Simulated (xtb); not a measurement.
xtb input (GFN2-xTB):

```bash
xtb mol.xyz --gfn 2 --ohess tight --chrg -1 --uhf 0
```
mol.xyz:
```
8

C     -1.47905487     0.05863151    -0.00639083
C     -0.34320415    -0.52944953     0.41637476
C      1.06699805    -0.17684468    -0.05723172
Cl     2.03586661     0.56381420     1.32233238
H     -1.44704120     0.78929213    -0.80980592
H     -2.37945383    -0.25463250     0.37401947
H      1.00829526     0.60022724    -0.84841435
H      1.56816220    -1.01288039    -0.40624751
```

End of the output (the C–Cl bond breaks during the optimisation, so these values are for a complex of allene with Cl⁻, not for the starting anion):

```
optimized geometry written to: xtbopt.xyz

           -------------------------------------------------
          | TOTAL ENERGY              -13.167958378463 Eh   |
          | TOTAL ENTHALPY            -13.107073355053 Eh   |
          | TOTAL FREE ENERGY         -13.144018361230 Eh   |
          | GRADIENT NORM               0.000308385374 Eh/α |
          | HOMO-LUMO GAP               3.352565177765 eV   |
           -------------------------------------------------

------------------------------------------------------------------------
------------------------------------------------------------------------
 total:
 SCF:
 ANC optimizer:
 analytical hessian:
```
